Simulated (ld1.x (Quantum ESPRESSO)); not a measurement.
## Ag TM: all-electron and pseudo phase curves

- Element: silver (Ag)
- Generator: ld1.x (Quantum ESPRESSO) 7.5
- Type: norm-conserving Troullier–Martins (Kleinman–Bylander form)
- Functional: BLYP
- Relativity: scalar-relativistic
- Frozen core: [Ar] 3d10 4s2
- Valence charge: 17
- Reference configuration: 4p6 4d10 5s1 5p0
- Partial waves: 4p (bound): rc 1.20 bohr; 4d (bound): rc 2.05 bohr; 5s (bound): rc 2.40 bohr
- Local potential: the s channel
- Core correction: a·sin(br)/r model core inside 1.25 bohr

The phase is arctan(r·u′/u) with u = r·R(r), unwrapped; energies in Ry, scanned from -6 to 5 Ry. A pole is an energy at which the radial function vanishes at the test radius. The pseudo phase is shifted by a multiple of π to meet the all-electron one at the reference energy, and phase errors are pseudo minus all-electron; the curves can meet again beyond the range given. Levels narrower than the energy grid can be missing from the lists of poles.

```json
{"channel": "s", "radius (bohr)": "2.60", "reference energy (Ry)": "-0.33", "poles, all-electron": "1.85", "poles, pseudo": "1.72", "unbroken range about the reference energy with phases within 0.05 rad": "below 3.0", "phase error 1 Ry above the reference energy (rad)": "-0.007"}
{"channel": "p", "radius (bohr)": "2.60", "reference energy (Ry)": "-4.30", "poles, all-electron": "-4.27, 3.11", "poles, pseudo": "-4.27, 4.77", "unbroken range about the reference energy with phases within 0.05 rad": "below -0.9", "phase error 1 Ry above the reference energy (rad)": "+0.004"}
{"channel": "d", "radius (bohr)": "2.60", "reference energy (Ry)": "-0.54", "poles, all-electron": "-0.31", "poles, pseudo": "-0.30", "unbroken range about the reference energy with phases within 0.05 rad": "below 0.9", "phase error 1 Ry above the reference energy (rad)": "+0.023"}
```

Phases in the s channel:

```json
{"E (Ry)": "-6.00", "all-electron": "1.403", "pseudo": "1.401"}
{"E (Ry)": "-5.74", "all-electron": "1.398", "pseudo": "1.396"}
{"E (Ry)": "-5.48", "all-electron": "1.393", "pseudo": "1.391"}
{"E (Ry)": "-5.22", "all-electron": "1.388", "pseudo": "1.386"}
{"E (Ry)": "-4.96", "all-electron": "1.382", "pseudo": "1.380"}
{"E (Ry)": "-4.70", "all-electron": "1.375", "pseudo": "1.373"}
{"E (Ry)": "-4.44", "all-electron": "1.368", "pseudo": "1.366"}
{"E (Ry)": "-4.18", "all-electron": "1.360", "pseudo": "1.358"}
{"E (Ry)": "-3.92", "all-electron": "1.351", "pseudo": "1.349"}
{"E (Ry)": "-3.66", "all-electron": "1.341", "pseudo": "1.339"}
{"E (Ry)": "-3.40", "all-electron": "1.329", "pseudo": "1.327"}
{"E (Ry)": "-3.14", "all-electron": "1.316", "pseudo": "1.314"}
{"E (Ry)": "-2.88", "all-electron": "1.300", "pseudo": "1.298"}
{"E (Ry)": "-2.62", "all-electron": "1.281", "pseudo": "1.279"}
{"E (Ry)": "-2.36", "all-electron": "1.257", "pseudo": "1.255"}
{"E (Ry)": "-2.10", "all-electron": "1.228", "pseudo": "1.225"}
{"E (Ry)": "-1.84", "all-electron": "1.189", "pseudo": "1.187"}
{"E (Ry)": "-1.58", "all-electron": "1.137", "pseudo": "1.134"}
{"E (Ry)": "-1.32", "all-electron": "1.062", "pseudo": "1.059"}
{"E (Ry)": "-1.06", "all-electron": "0.945", "pseudo": "0.942"}
{"E (Ry)": "-0.80", "all-electron": "0.745", "pseudo": "0.743"}
{"E (Ry)": "-0.54", "all-electron": "0.374", "pseudo": "0.373"}
{"E (Ry)": "-0.28", "all-electron": "-0.226", "pseudo": "-0.226"}
{"E (Ry)": "-0.02", "all-electron": "-0.777", "pseudo": "-0.779"}
{"E (Ry)": "0.24", "all-electron": "-1.093", "pseudo": "-1.097"}
{"E (Ry)": "0.50", "all-electron": "-1.266", "pseudo": "-1.272"}
{"E (Ry)": "0.76", "all-electron": "-1.371", "pseudo": "-1.378"}
{"E (Ry)": "1.02", "all-electron": "-1.441", "pseudo": "-1.450"}
{"E (Ry)": "1.28", "all-electron": "-1.492", "pseudo": "-1.504"}
{"E (Ry)": "1.54", "all-electron": "-1.532", "pseudo": "-1.546"}
{"E (Ry)": "1.80", "all-electron": "-1.565", "pseudo": "-1.581"}
{"E (Ry)": "2.06", "all-electron": "-1.593", "pseudo": "-1.613"}
{"E (Ry)": "2.32", "all-electron": "-1.618", "pseudo": "-1.643"}
{"E (Ry)": "2.58", "all-electron": "-1.641", "pseudo": "-1.674"}
{"E (Ry)": "2.84", "all-electron": "-1.664", "pseudo": "-1.707"}
{"E (Ry)": "3.10", "all-electron": "-1.688", "pseudo": "-1.746"}
{"E (Ry)": "3.36", "all-electron": "-1.712", "pseudo": "-1.794"}
{"E (Ry)": "3.62", "all-electron": "-1.740", "pseudo": "-1.860"}
{"E (Ry)": "3.88", "all-electron": "-1.771", "pseudo": "-1.962"}
{"E (Ry)": "4.14", "all-electron": "-1.808", "pseudo": "-2.147"}
{"E (Ry)": "4.40", "all-electron": "-1.855", "pseudo": "-2.559"}
{"E (Ry)": "4.66", "all-electron": "-1.918", "pseudo": "-3.386"}
{"E (Ry)": "4.92", "all-electron": "-2.007", "pseudo": "-4.029"}
```

Cost: the calculation behind this took 1.3 s on one thread (processor not recorded).
